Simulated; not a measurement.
`O=CSC=S` + `F[SiH2][SiH3]` → `O=C[SiH2][SiH2]F` + `S=CS`  (formal exchange of groups at a C–S bond)

Calculated with an electronic-structure code (gas phase, PBE0-D4/def2-TZVP geometries, no zero-point term in ΔE). CCSD(T)/CBS adds triple-zeta CCSD(T) − MP2 to the extrapolated MP2 energy (def2 sets, frozen cores). DFT in def2-TZVPP. Each species was taken in one conformer, which may not be the lowest.

```tsv
level	ΔE (kJ/mol)	difference from CCSD(T)/CBS
ωB97X-V	21.1	0.6
ωB97M-V	19.7	-0.8
PBE	32.2	11.7
HF/def2-TZVPP	13.6	-6.9
CCSD(T)/def2-TZVPP	20.9	0.4
HF/def2-QZVPP	13.6	-6.9
MP2/def2-QZVPP	25.8	5.3
SCS-MP2/def2-QZVPP	21.9	1.4
HF/CBS(def2)	13.6	-6.9
MP2/CBS(def2)	25.6	5.1
CCSD(T)/CBS	20.5	0
```

Largest T1 diagnostic among the species: 0.019.

In def2-TZVPP, CCSD(T) changes the Hartree–Fock value by +7.3 kJ/mol (the triples alone add +4.0 kJ/mol) and MP2 changes it by +12.4 kJ/mol. From PBE to PBE0 (25 % exact exchange), in def2-TZVPP and without D4, ΔE moves by −4.9 kJ/mol.

CCSD(T)/CBS has its own doubt, a few kJ/mol and more with outer-core shells, so smaller differences from it don't rank the levels.

Wall times of runs on species here (5 to 10 atoms): PBE0-D4/def2-TZVPP single point (4 runs), 1.6 to 3.8 s each; CCSD(T)/def2-TZVPP single point (4 runs), 10 s to 2.3 min each. They ran on 2 to 4 threads of Arm Neoverse V1 or Arm Neoverse V2 (where recorded). Some hosts were shared with other jobs. The program was a development build.
